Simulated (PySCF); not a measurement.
Assigning NMR signals

Geometry:
```json
{"atom": "In1", "x (Å)": "0.811", "y (Å)": "0.017", "z (Å)": "0.595"}
{"atom": "C2", "x (Å)": "0.412", "y (Å)": "0.012", "z (Å)": "2.726"}
{"atom": "H3", "x (Å)": "-0.670", "y (Å)": "0.110", "z (Å)": "2.896"}
{"atom": "H4", "x (Å)": "0.923", "y (Å)": "0.846", "z (Å)": "3.231"}
{"atom": "H5", "x (Å)": "0.755", "y (Å)": "-0.926", "z (Å)": "3.188"}
{"atom": "C6", "x (Å)": "2.693", "y (Å)": "0.037", "z (Å)": "-0.479"}
{"atom": "H7", "x (Å)": "2.497", "y (Å)": "-0.043", "z (Å)": "-1.558"}
{"atom": "H8", "x (Å)": "3.338", "y (Å)": "-0.802", "z (Å)": "-0.175"}
{"atom": "H9", "x (Å)": "3.243", "y (Å)": "0.972", "z (Å)": "-0.292"}
{"atom": "N10", "x (Å)": "-0.533", "y (Å)": "1.494", "z (Å)": "-0.365"}
{"atom": "C11", "x (Å)": "-1.573", "y (Å)": "1.225", "z (Å)": "-1.124"}
{"atom": "C12", "x (Å)": "-2.064", "y (Å)": "-0.034", "z (Å)": "-1.490"}
{"atom": "C13", "x (Å)": "-1.540", "y (Å)": "-1.276", "z (Å)": "-1.107"}
{"atom": "N14", "x (Å)": "-0.493", "y (Å)": "-1.508", "z (Å)": "-0.347"}
{"atom": "H15", "x (Å)": "-0.382", "y (Å)": "2.490", "z (Å)": "-0.245"}
{"atom": "H16", "x (Å)": "-2.135", "y (Å)": "2.082", "z (Å)": "-1.527"}
{"atom": "H17", "x (Å)": "-2.945", "y (Å)": "-0.050", "z (Å)": "-2.132"}
{"atom": "H18", "x (Å)": "-2.082", "y (Å)": "-2.152", "z (Å)": "-1.498"}
{"atom": "H19", "x (Å)": "-0.317", "y (Å)": "-2.499", "z (Å)": "-0.212"}
```

Computed data (PySCF 2.14): NMR shieldings at KT2/pcSseg-1 (def2-TZVP on In)/GIAO, geometry: PBE0-D3(BJ)/def2-SVP. scalar relativity only through the core potential, one averaged value for each set of equivalent atoms, single conformer, isolated molecule.

Scale: TMS for $^{13}$C (σref 183.22), $^{1}$H (σref 31.18) (reference shieldings calculated alike).

**Question.** Assign these signals to the numbered atoms. $^{13}$C{$^{1}$H} NMR (computed): δ 153.1, 89.7, -8.1.

**Answer.** 
153.1 → C11/C13, carbon bonded to C, N, H
89.7 → C12, carbon bonded to 2 C, H
-8.1 → C2/C6, carbon bonded to In, 3 H

**Question.** Assign these signals to the numbered atoms. $^{1}$H NMR (300 MHz, computed): δ 7.07 (d, 2H), 5.54 (br s, 2H), 4.09 (t, 1H), -0.21 (s, 6H).

**Answer.** 
7.07 → H16/H18, hydrogen on a carbon bonded to C, N
5.54 → H15/H19, hydrogen on a nitrogen bonded to C, In
4.09 → H17, hydrogen on a carbon bonded to 2 C
-0.21 → H3/H4/H5/H7/H8/H9, hydrogen on a carbon bonded to In

In is described by an effective core potential, so it has no shielding of its own here; spin–orbit effects on the atoms bonded to it, which can be large, are absent, and the values of these neighbours are rough. The OH or NH signal is concentration- and solvent-dependent in practice; the value given is the gas-phase one. Shifts are as computed, not scaled to solution data. Of 1309 compounds with measured shifts, 239 miss one by over three times the rms of a fit or turn the order of signals round; such compounds aren't used in these exercises. No couplings were computed; multiplicities are counted from neighbouring protons, with m where these are inequivalent, close in shift, in a saturated or five-membered ring or joined by F or P, and br s for small geminal =CH2 splittings.

The KT2/pcSseg-1 In:def2-TZVP NMR shielding run behind this (19 atoms in its input) took 76 s of wall time on one thread of Arm Neoverse V1, with a peak memory of 1.1 GiB. The host was shared with other jobs.
